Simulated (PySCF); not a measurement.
**Computed properties of C₆H₈, SMILES C#CC1CCC1**

ethynylcyclobutane (C₆H₈), SMILES C#CC1CCC1. Coordinates come from a B3LYP-D3(BJ)/def2-SVP optimisation. One conformer was computed; it need not be the lowest. All values are computed for the isolated molecule unless a solvent is named; none is compared with measurement here.

**Structure.** The optimised structure has Cs symmetry. All 36 harmonic modes at B3LYP-D3(BJ)/def2-SVP (PySCF) are real, so it is a minimum. With heavy atoms numbered as in [CH:1]#[C:2][CH:3]1[CH2:4][CH2:5][CH2:6]1, the shortest bond between them is C1–C2 at 1.212 Å and the longest C3–C4 at 1.561 Å.

**Vibrations.** The strongest infrared lines (harmonic, unscaled, degenerate partners summed) lie at 3472 cm⁻¹ (75 km/mol, H 86 %, C 14 %), 3063 cm⁻¹ (53 km/mol, H 95 %), 3133 cm⁻¹ (46 km/mol, H 90 %, C 10 %). The softest mode is at 122 cm⁻¹ and the zero-point energy is 75.2 kcal/mol.

**Electronic structure.** ωB97X/def2-TZVP (PySCF) places the frontier levels at -9.89 and 2.98 eV, a gap of 12.87 eV, and gives a dipole moment of 0.88 D and a mean polarisability of 66.6 bohr³. PBE/def2-TZVP (PySCF) at the same geometry gives -6.31 and -0.10 eV, so its gap is 6.66 eV narrower. An orbital gap is neither the optical nor the fundamental gap.

**Excitations.** TDDFT-PBE0/def2-SVPD (PySCF) has S1 at 6.39 eV (194 nm, f = 0.000, dark); the most intense of the 10 singlets computed lies at 8.23 eV (f = 0.13). T1 (TDA) is at 5.17 eV. TDDFT-PBE/def2-SVPD (PySCF) puts S1 at 6.22 eV. No vertical singlet excitation falls in the visible range (under 3.1 eV).

**NMR.** GIAO shifts at KT2/pcSseg-1 (PySCF) (non-relativistic, atoms alike by connectivity averaged): ¹³C from 24.9 to 85.1 ppm against TMS; ¹H from 2.1 to 3.5 ppm against TMS.

**Solvation.** SMD-M06-2X/def2-SVP (PySCF) gives -0.3 kcal/mol in water, -4.1 kcal/mol in methanol, -3.4 kcal/mol in dimethylsulfoxide (1 M in both phases, gas-phase geometry); of these solvents methanol holds the molecule best.
